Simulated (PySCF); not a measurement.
CH4F3GaO, singlet, geometry from GFN2-xTB (such geometries of metal compounds can be far from the true shape). Base run: HF/6-31G (PySCF).

The PySCF input:
```python
from pyscf import gto, scf, solvent

mol = gto.M(
    atom='''
Ga    0.197609   -0.019245    0.516793
F     0.851478    1.571093    0.753619
F     1.308018   -1.300755    0.165797
F    -1.330058   -0.503555    1.159763
C    -1.090186   -0.234112   -2.374885
O    -0.414106    0.516013   -1.362996
H    -1.824891    0.401164   -2.874182
H    -1.598894   -1.053647   -1.869191
H    -0.380972   -0.640373   -3.098299
H     0.067889    1.264951   -1.738240
''',
    basis='6-31g',
    charge=0,
    spin=0,
    verbose=4,
)

mf = scf.RHF(mol)
mf.kernel()
```

The base run was repeated with changes; each row names its change, and settings that it needs were set with it.

```csv
change,ΔE vs base (kJ/mol),dipole (D),HOMO-LUMO gap (eV)
base,0.00,6.16,17.40
model = COSMO; solvent = chloroform,-62.4,6.48,16.61
model = ddCOSMO; solvent = chloroform,-53.0,6.49,16.63
model = IEF-PCM; solvent = chloroform,-64.4,6.51,16.53
model = IEF-PCM; solvent = chloroform; lebedev_order = 41,-64.5,6.51,16.53
model = IEF-PCM; solvent = chloroform; vdw_scale = 1.0,-122.3,6.53,16.33
model = SS(V)PE; solvent = chloroform,-63.8,6.50,16.55
model = IEF-PCM; solvent = chloroform; r_probe = 0.5,-28.9,6.42,16.81
model = IEF-PCM; solvent = chloroform; vdw_scale = 1.4,-39.2,6.46,16.69
model = IEF-PCM; solvent = chloroform; lebedev_order = 11,-63.5,6.51,16.54
model = C-PCM; solvent = chloroform,-69.3,6.52,16.52
model = IEF-PCM; solvent = chloroform; vdw_scale = 1.1,-86.9,6.52,16.43
```

The base is the gas phase, so ΔE is the electrostatic part of solvation at a fixed geometry, without cavity and dispersion terms.
